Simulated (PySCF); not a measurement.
C4H4FOSi (doublet state).
Geometry (GFN2-xTB, Å), atoms numbered from 1 in this order:
```
atom  x, y, z in Å
O1    -2.910    0.654   -0.005
C2    -1.746    0.331   -0.043
C3    -0.958   -0.707   -0.654
C4     0.234   -0.225   -0.123
Si5    1.958   -0.706   -0.198
F6     3.037    0.190    0.591
C7    -0.469    0.933    0.592
H8    -1.191   -1.543   -1.286
H9     2.701   -1.761   -0.827
H10   -0.209    1.931    0.247
H11   -0.441    0.905    1.680
```

The hyperfine couplings belong to this conformer and change with its torsions.

The species is `O=C1C=C([SiH]F)C1` [radical].

Computed with UKS B3LYP, pcH-1 on C F H O Si, non-relativistic, mean-field spin-orbit, GIAO (PySCF 2.14.0). Geometry: GFN2-xTB, one conformer, isolated molecule. Couplings are sensitive to structure, and on GFN2-xTB geometries they can be far from those on DFT ones, by a factor of two or more for some ions and for spin on atoms past the first row. No stability test was run, so a lower SCF solution isn't excluded.

What are g_iso and the isotropic 29Si coupling of Si5?

g_iso = 2.00376 and a = -117.68 MHz, or -4.196 mT (Mulliken spin population +0.66). 29Si makes up about 4.7 % of the natural element, so this concerns labelled samples or satellites.

Take this nucleus alone (I = 1/2, g_N = -1.1106) with S = 1/2. Where do its 2 lines fall at 9.416 GHz to first order, to second order and exactly?

First order: B = B0 − a·mI with B0 = 335.745 mT. Second order subtracts a²[I(I+1) − mI²]/(2B0). The exact fields come from the Breit–Rabi levels of H = g μB B Sz − g_N μN B Iz + a S·I.

```tsv
mI	first order (mT)	second order (mT)	exact (mT)	exact − first order
−1/2	333.647	333.634	333.634	-0.013
+1/2	337.843	337.830	337.830	-0.013
```

Someone takes the midpoint and the distance of the outer exact lines at face value. What g and a result?

Their midpoint, 335.732 mT, gives an apparent g of 2.00384 (true 2.00376), and their distance over 2I an apparent |a| of 4.196 mT (true 4.196).

Other couplings of abundant isotopes, left aside here: 1 × 19F 75 MHz, 1 × 1H 43 MHz, 1 × 1H 22 MHz, 2 × 1H 12 MHz.

Nuclei that the bonding pattern makes equivalent are averaged, as if the motion that swaps them (rotation, inversion, ring flip) were fast.

The PySCF run behind this (11 atoms in its input) took 59 s (wall time) on one thread of Arm Neoverse V1, with a peak memory of 0.78 GiB. The host was shared, so the time is rough.
